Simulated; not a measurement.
The numbers below are computed, except where a source is named.
All-electron atom: Be2+ in 1s1 2p1 (not the ground configuration).

Code: a radial shooting solver on a logarithmic mesh with Libxc functionals. Model: Dirac Kohn-Sham, B86b exchange with PBE correlation, spin-unpolarised, spherical densities, point nucleus; open shells fill j = l - 1/2 first.

Energy parts (eV):
| part | energy |
|---|---|
| total | -243.341 |
| kinetic | 242.672 |
| electron-nucleus | -511.995 |
| Hartree | 61.573 |
| exchange-correlation | -35.591 |

Orbitals (lengths in bohr, moments of r in powers of bohr; <r^-3> diverges for s and p1/2):
orbital  occ.  eigenvalue (eV)  <r^-3>
1s1/2       1        -166.2986       -
2s1/2       0         -28.3005       -
2p1/2       1         -24.8774       -
2p3/2       0         -24.8720   1.389

The highest occupied level is 2p1/2 at -24.877 eV. The configuration is held as typed, so some empty levels lie below it. Summed over all electrons, <r^2> = 3.431 bohr^2, which gives a Langevin (diamagnetic) susceptibility term of -2.72 x 10^-6 cm^3/mol. The density falls to 0.001 e/bohr^3 at r = 2.93 bohr.

The run behind this took 0.04 s on one thread of Intel Xeon Platinum 8488C. The host was shared with other jobs.
